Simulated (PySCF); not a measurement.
Match the calculated data to a structure.

All candidates are C7H6F3 (charge +1).

| technique | computed result |
| --- | --- |
| NMR, other nuclei | isotropic shieldings of nuclei other than C and H, by class: 256 (1 F), 378 (1 F), 414 (1 F) ppm [GIAO PBE0/pcSseg-1] |
| 13C NMR | chemical shifts (computed TMS as zero) by class: 222.0 (1 C), 179.1 (1 C), 166.7 (1 C), 135.0 (1 C), 91.2 (1 C), 87.1 (1 C), 77.9 (1 C) ppm [GIAO PBE0/pcSseg-1] |
| 1H NMR | chemical shifts (computed TMS as zero) by class: 9.23 (1 H), 8.74 (1 H), 7.24 (1 H), 7.21 (1 H), 7.01 (1 H), 5.13 (1 H) ppm [GIAO PBE0/pcSseg-1] |
| Rotational structure | rotational constants A, B, C: 1.507, 1.176, 0.877 GHz [GFN2-xTB] |

Electronic properties: PySCF, gas phase, density fitting. Levels stand in brackets. One conformer (not necessarily the lowest) at the GFN2-xTB geometry, without solvent, vibrations or thermal averaging. Each NMR value is the plain mean over a class of atoms that symmetry, rotation or inversion makes alike.

Question: Which candidate is it?
A. `FC(F)(F)[C@H]1C=CC=C[CH+]1`
B. `FC(F)=C(F)[C@@H]1[CH+]C=CC1`
C. `C#C[C@@H](F)[C+](CF)C(=C)F`

Answer: C. It is `C#C[C@@H](F)[C+](CF)C(=C)F`. Numbering: `[CH:1]#[C:2][C@@H:3]([F:4])[C+:5]([CH2:6][F:7])[C:8](=[CH2:9])[F:10]`. 7 carbons fall into 7 classes; from least to most shielded: carbon bonded to 3 C [C5] (222.0 ppm), carbon bonded to C and 2 H [C9] (179.1 ppm), carbon bonded to 2 C and F [C8] (166.7 ppm), terminal alkyne carbon [C1] (135.0 ppm), sp3 C–F carbon [C6] (91.2 ppm), sp3 C–F carbon [C3] (87.1 ppm), alkyne carbon [C2] (77.9 ppm). Hydrogen classes from least to most shielded: 1 H on a carbon bonded to C and 2 H, C9 (9.23 ppm), 1 H on a carbon bonded to C and 2 H, C9 (8.74 ppm), 1 H on an sp3 C–F carbon, C6 (7.24 ppm), 1 H on an sp3 C–F carbon, C3 (7.21 ppm), 1 H on an sp3 C–F carbon, C6 (7.01 ppm), 1 H on a terminal alkyne carbon, C1 (5.13 ppm). The other shieldings belong to: 256 ppm, vinyl fluorine [F10]; 378 ppm, alkyl fluorine [F4]; 414 ppm, alkyl fluorine [F7]. The optimised geometry has point group C1 and is an asymmetric top.

The others, at the same levels:
- `FC(F)=C(F)[C@@H]1[CH+]C=CC1` fails: its computed 13C shifts are 253.7 (1 C), 251.8 (1 C), 170.0 (1 C), 155.8 (1 C), 130.4 (1 C), 66.6 (1 C), 60.8 (1 C) ppm, 1H shifts are 11.26 (1 H), 11.24 (1 H), 8.63 (1 H), 4.89 (1 H), 4.68 (1 H), 4.59 (1 H) ppm and rotational constant A is 2.996 GHz (against 1.507 GHz).
- `FC(F)(F)[C@H]1C=CC=C[CH+]1` fails: it has 5 carbon classes against 7; its computed 13C shifts are 195.5 (2 C), 185.9 (1 C), 144.8 (2 C), 130.8 (1 C), 70.2 (1 C) ppm, 1H shifts are 10.04 (2 H), 9.76 (1 H), 8.88 (2 H), 5.41 (1 H) ppm and rotational constant A is 2.668 GHz (against 1.507 GHz).

Each candidate is one conformer, not necessarily the lowest. The conformers computed, where there is a choice (atom-mapped SMILES and torsion angles):
- `[CH:1]#[C:2][C@@H:3]([F:4])[C+:5]([CH2:6][F:7])[C:8](=[CH2:9])[F:10]`: C2–C3–C5–C6 -99°, C3–C5–C6–F7 168°, C3–C5–C8–C9 179°
- `[F:1][C:2]([F:3])=[C:4]([F:5])[C@@H:6]1[CH+:7][CH:8]=[CH:9][CH2:10]1`: C2–C4–C6–C7 -115°
- `[F:1][C:2]([F:3])([F:4])[C@H:5]1[CH:6]=[CH:7][CH:8]=[CH:9][CH+:10]1`: F1–C2–C5–C6 174°

Cost: 4 timed runs behind this (inputs of 16 atoms) took 26 to 57 s of wall time each, on one thread of Arm Neoverse V1 (where recorded). Some hosts were shared with other jobs, which can slow a run.
